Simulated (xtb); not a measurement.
Input for xtb:
```
$ xtb mol.xyz --gfn 0 --alpb acetone --json

# file mol.xyz
4

Sb     0.00179571    -0.00268353     0.40263206
F     -1.26106459    -0.92708194    -0.76113086
F     -0.18179938     1.56028347    -0.74936608
F      1.43268829    -0.61799484    -0.77108473
```

Problem. Give the total energy at the level GFN0-xTB with ALPB(acetone) (xtb).

Solution. -14.2805 Eh

Problem. Give the partial charges in atom order at the level GFN0-xTB with ALPB(acetone).

Solution. Sb1 0.68, F2 -0.23, F3 -0.23, F4 -0.23

Problem. What HOMO-LUMO gap does GFN0-xTB with ALPB(acetone) give?

Solution. 4.46 eV
